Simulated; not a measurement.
Fm4+, 96 electrons, occupied as [Rn] 5f10.

Calculated with a radial shooting solver on a logarithmic mesh with Libxc functionals: scalar-relativistic Kohn-Sham, revPBE, spin-polarised, spherical densities, finite nucleus; open shells are filled with parallel spins first (spin-orbit coupling, left out, can overturn this in heavy ions); Fermi nuclear charge, rms radius 5.89 fm (estimated from 0.836 A^(1/3) + 0.57 fm).

Energy parts (hartree):
total: -34690.1912
kinetic: 42385.9606
electron-nucleus: -89117.5689
Hartree: 12590.8461
exchange-correlation: -549.4290

Orbitals (lengths in bohr, moments of r in powers of bohr; <r^-3> diverges for s and p1/2):
orbital  occ.  eigenvalue (hartree)   <1/r>  <r^-3>
1s up       1             -5240.846   143.7       -
1s down     1             -5240.846   143.7       -
2s up       1             -1014.204   33.95       -
2s down     1             -1014.204   33.95       -
2p up       3             -815.6381   26.91   68320
2p down     3             -815.6373   26.91   68320
3s up       1             -264.0560   12.40       -
3s down     1             -264.0331   12.40       -
3p up       3             -209.9650   10.45   17130
3p down     3             -209.9405   10.45   17130
3d up       5             -168.9127   9.593    1750
3d down     5             -168.8934   9.593    1750
4s up       1             -71.71368   5.436       -
4s down     1             -71.69950   5.436       -
4p up       3             -54.10224   4.667    4708
4p down     3             -54.09073   4.666    4707
4d up       5             -38.46084   4.209   445.6
4d down     5             -38.44778   4.209   445.5
4f up       7             -22.64807   3.870   102.8
4f down     7             -22.62658   3.870   102.8
5s up       1             -17.85642   2.515       -
5s down     1             -17.78904   2.520       -
5p up       3             -12.21281   2.137    1215
5p down     3             -12.12720   2.141    1221
5d up       5              -6.85055   1.800   97.11
5d down     5              -6.75237   1.803   97.62
5f up       7              -1.93506   1.288   12.76
5f down     3              -1.84027   1.279   12.62
6s up       1              -3.89813   1.091       -
6s down     1              -3.81673   1.083       -
6p up       3              -2.50678  0.8641   208.7
6p down     3              -2.45028  0.8539   202.1
6d up       0              -1.30535  0.6027   10.24
6d down     0              -1.27872  0.5921   9.719
7s up       0              -1.26263  0.4673       -
7s down     0              -1.24771  0.4633       -
7p up       0              -0.93718  0.3804   42.11
7p down     0              -0.92695  0.3775   41.39

The highest occupied level is 5f down at -50.076 eV. Summed over all electrons, <r^2> = 44.48 bohr^2, which gives a Langevin (diamagnetic) susceptibility term of -35.2 x 10^-6 cm^3/mol. The electron density at the nucleus is 1.369e+07 e/bohr^3 (large components only). Spin moment in Bohr magnetons: 4. The density falls to 0.001 e/bohr^3 at r = 3.16 bohr. The spin density at the nucleus is -12.97 e/bohr^3 (1s 0.05, 2s -3.14, 3s -23.46, 4s 22.30, 5s -73.36, 6s 64.64). For comparison, the ionisation energy in NIST's Atomic Spectra Database is 55 eV (theoretical). In exact Kohn-Sham theory the highest level is minus the ionisation energy, but local and semilocal functionals leave it too shallow, through self-interaction and a potential that decays too fast; potentials with the right tail come closer.

Cost: the run behind this took 0.34 s of wall time on one thread (processor not recorded).
